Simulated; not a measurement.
(MeBe-mu-H)2 (C2H8Be2). Charge 0, multiplicity 1. Geometry PBE0-D4/def2-TZVP, basis def2-TZVP.

```tsv
run	HOMO (eV)	LUMO (eV)
A	-6.77	-2.63
B	-8.29	-1.59
C	-7.71	-2.17
D	-8.12	-1.80
E	-7.02	-2.25
F	-6.71	-2.50
```

HSE06 is defined as in plane-wave codes, on full-range PBE exchange.

Question: The runs used HSE06, PBE, PBE0, r2SCAN, r2SCAN0, revPBE. Estimate which is which.

Answer: A PBE (0 % exact exchange); B r2SCAN0 (25 % exact exchange); C HSE06 (range-separated); D PBE0 (25 % exact exchange); E r2SCAN (0 % exact exchange); F revPBE (0 % exact exchange). Exact exchange lowers occupied and raises empty levels; among semilocal functionals meta-GGAs tend to open the gap a little, and such runs are hard to tell apart. The gap grows from 4.14 eV (PBE) to 6.70 eV (r2SCAN0).

Run times: 6 timed runs behind this (inputs of 12 atoms) took 0.95 to 1.6 s of wall time each (median 1.1 s), on 2 threads of Intel Xeon 6975P-C. The hosts were shared, so the times are rough. The program was a development build.
